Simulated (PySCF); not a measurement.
# Which functional comes closest?

Molecule: metadifluorobenzene (SMILES Fc1cccc(F)c1).

Cartesian coordinates in Å; atom numbers follow the order of the lines, from 1:
```xyz
12

F    -1.686   -2.000   -0.228
C    -0.873   -0.953   -0.114
C     0.497   -1.164   -0.005
C     1.333   -0.055    0.115
C     0.815    1.238    0.125
C    -0.561    1.403    0.011
F    -1.069    2.631    0.015
C    -1.427    0.322   -0.109
H     0.885   -2.183   -0.014
H     2.411   -0.203    0.203
H     1.454    2.118    0.217
H    -2.503    0.470   -0.196
```

Geometry PBE0-D3(BJ)/def2-SVP throughout; GIAO in PySCF 2.14, gas phase, one conformer, non-relativistic; equivalent atoms averaged; basis pcSseg-1.

Reference values (measured; G. Saielli, R. Bini, A. Bagno, Computational 19F NMR. 2. Organic compounds, RSC Adv. 2014, ESI (exp. from Berger-Braun-Kalinowski 1994 and Everett 1995)): δ(F1/F7) = -110.5 ppm vs CFCl3. Computed shifts are taken against CFCl3, calculated as an isolated molecule at each level.

Q: How do the functionals LDA, PBE, BLYP, KT3, PBE0, WP04, CAM-B3LYP, wB97X-D, LC-wPBE perform against the reference? Times are CPU seconds on shared hosts with different chips, so compare them loosely; the GGAs took longer than the global hybrids here, which isn't the general rule, and the cause wasn't traced.

A: 
```
functional                    kind   F1/F7  abs. error F  core-s
       LDA                     LDA  -119.3           8.8      23
       PBE                     GGA  -114.0           3.5      18
      BLYP                     GGA  -115.2           4.7      17
       KT3                     GGA  -118.2           7.7      19
      PBE0           global hybrid  -105.9           4.6      15
      WP04           global hybrid  -109.8           0.7      12
 CAM-B3LYP  range-separated hybrid  -102.3           8.2      24
   wB97X-D  range-separated hybrid  -104.2           6.3      16
   LC-wPBE  range-separated hybrid   -89.9          20.6      22
```

For 19F the closest is WP04 (0.7 ppm) and the furthest LC-wPBE (20.6 ppm). One molecule is a small sample, and vibrational and solvent effects are absent from the calculation.
